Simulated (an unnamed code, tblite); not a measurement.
Species of one formula, Si25PH36 (doublet), each relaxed with PBE-D4/def2-SVP in the unnamed code.

The xTB rows come from tblite. Correlated methods freeze 130 core orbitals. Single mean-field runs in def2-SVP, def2-mTZVP are fitted with def2-universal-jkfit.

Other spin states weren't relaxed.

A: Si25PH36

```xyz
62

P    -0.033    0.094    0.082
Si   -2.275    4.223   -1.702
Si    1.668    3.940   -1.044
Si   -4.211    1.012   -2.693
Si   -2.170   -2.385   -2.877
Si    1.677   -2.332   -2.556
Si   -0.398    0.921   -2.147
Si   -0.305    1.901    1.447
Si   -2.021   -0.895    0.615
Si    1.595   -1.294    1.182
Si    3.440    1.970    1.917
Si    1.628   -0.117    4.820
Si   -0.448   -4.299   -0.002
Si   -0.296   -3.340    3.845
Si   -2.201    2.215   -2.936
Si    1.585    2.121   -2.535
Si   -0.180    5.312   -1.570
Si    1.593    3.245    1.205
Si   -0.221   -1.130   -3.279
Si   -4.042   -1.155   -3.612
Si   -2.248   -2.897   -0.581
Si    3.578   -0.093    0.794
Si    1.548   -3.095   -0.326
Si    1.607   -2.017    3.424
Si    3.283    1.462    4.219
Si   -0.541   -5.046    2.232
H    -3.242    5.181   -2.357
H    -2.796    3.932   -0.319
H     2.926    4.753   -1.250
H    -5.327    1.739   -3.406
H    -4.580    0.931   -1.235
H    -2.119   -3.690   -3.640
H     1.806   -3.549   -3.443
H     2.919   -1.496   -2.743
H    -1.576    2.582    1.016
H    -0.484    1.368    2.842
H    -3.093    0.107    0.281
H    -2.001   -1.106    2.105
H     4.694    2.788    1.706
H     0.266    0.526    4.797
H     1.904   -0.541    6.243
H    -0.487   -5.503   -0.917
H    -1.523   -2.467    3.868
H    -0.172   -3.990    5.202
H    -2.034    2.565   -4.401
H     1.563    2.665   -3.943
H     2.796    1.237   -2.391
H     0.090    5.903   -2.934
H    -0.274    6.456   -0.587
H     1.442    4.454    2.099
H    -0.098   -0.881   -4.765
H    -3.915   -0.998   -5.109
H    -5.309   -1.929   -3.337
H    -3.571   -3.525   -0.206
H     3.820    0.099   -0.680
H     4.741   -0.866    1.367
H     2.720   -4.011   -0.060
H     2.837   -2.847    3.733
H     3.078    2.728    5.017
H     4.614    0.875    4.627
H    -1.828   -5.797    2.472
H     0.601   -6.015    2.428
```

B: Si₂₅PH₃₆, a doped nanocrystal cut from the lattice of silicon (P on a surface site)

Cartesian coordinates in Å:
```
P -0.350 -2.973 -2.382
Si 1.887 3.001 -3.562
Si -0.124 0.035 -4.580
Si 1.327 4.750 -0.157
Si -1.333 3.303 2.283
Si -3.755 0.542 1.284
Si -0.768 1.465 -1.055
Si 2.301 -0.817 -1.474
Si 1.674 0.907 1.787
Si -0.815 -1.820 0.923
Si 1.776 -4.645 0.450
Si -1.187 0.053 4.218
Si 1.505 -2.849 3.935
Si 0.351 3.399 -1.820
Si -1.780 0.582 -2.988
Si 0.724 2.077 -5.388
Si 1.762 -1.067 -3.739
Si -2.393 2.267 0.448
Si -0.220 5.242 1.550
Si 0.133 1.786 3.329
Si -1.949 -3.004 -0.756
Si -2.371 -0.956 2.455
Si 0.572 -0.151 -0.002
Si 0.374 -3.544 1.992
Si 0.826 -4.820 -1.711
Si 0.052 -1.618 5.330
H 2.558 4.306 -3.919
H 2.949 2.041 -3.092
H -0.721 -0.791 -5.696
H 1.757 6.038 -0.818
H 2.557 4.092 0.409
H -2.390 3.692 3.294
H -4.809 1.120 2.197
H -4.448 -0.193 0.163
H 3.360 0.247 -1.308
H 2.904 -2.111 -0.985
H 2.542 2.009 1.235
H 2.580 -0.076 2.484
H -1.038 -3.631 -3.464
H 3.108 -3.949 0.372
H 2.022 -6.059 0.922
H -2.161 0.655 5.206
H 2.715 -2.035 3.563
H 1.979 -4.068 4.689
H -0.765 4.231 -2.418
H -2.657 1.664 -3.572
H -2.663 -0.594 -2.664
H -0.373 3.028 -5.800
H 1.640 1.854 -6.565
H 1.923 -2.484 -4.239
H -3.236 3.295 -0.273
H -1.247 6.189 0.978
H 0.460 5.930 2.709
H 0.861 2.485 4.453
H -3.182 -2.315 -1.272
H -2.325 -4.387 -0.278
H -3.169 -2.127 2.983
H -0.687 -4.534 2.416
H 1.915 -5.023 -2.736
H -0.077 -6.029 -1.731
H 0.831 -1.012 6.473
H -0.933 -2.603 5.914
```

Estimate which lies lowest at each level, and how far above it the others are (eV).


```tsv
level	A	B
GFN1-xTB	0.00	0.91
GFN2-xTB	0.00	0.84
HF/STO-3G	0.39	0.00
HF/def2-SVP	0.24	0.00
PBE-D4/def2-SVP	0.00	0.20
r2SCAN-D4/def2-SVP	0.00	0.18
r2SCAN-D4/def2-mTZVP	0.00	0.24
PBE0-D4/def2-SVP	0.00	0.11
MP2/def2-SVP	0.00	0.02
```
Point groups (tolerance 0.1 Å): A Cs, B not assigned.

Time and hardware (inputs of 62 atoms), wall time: PBE-D4/def2-SVP single point in the unnamed code (2 runs), 7.5 to 8 s each on one NVIDIA H100 GPU, with 4 threads; r2SCAN-D4/def2-mTZVP single point in the unnamed code (2 runs), 9 to 9.5 s each on one NVIDIA H100 GPU, with 4 threads; r2SCAN-D4/def2-SVP single point in the unnamed code (2 runs), 9.6 to 10 s each on one NVIDIA H100 GPU, with 4 threads; PBE0-D4/def2-SVP single point in the unnamed code (2 runs), 8.5 to 15 s each on one NVIDIA H100 GPU, with 4 threads; MP2/def2-SVP single point in the unnamed code (2 runs), 17 s each on one NVIDIA H100 GPU, with 4 threads. The times give a sense of scale, and aren't a controlled comparison. The hosts and some GPUs were shared, so the times are rough. The unnamed code was a development build.
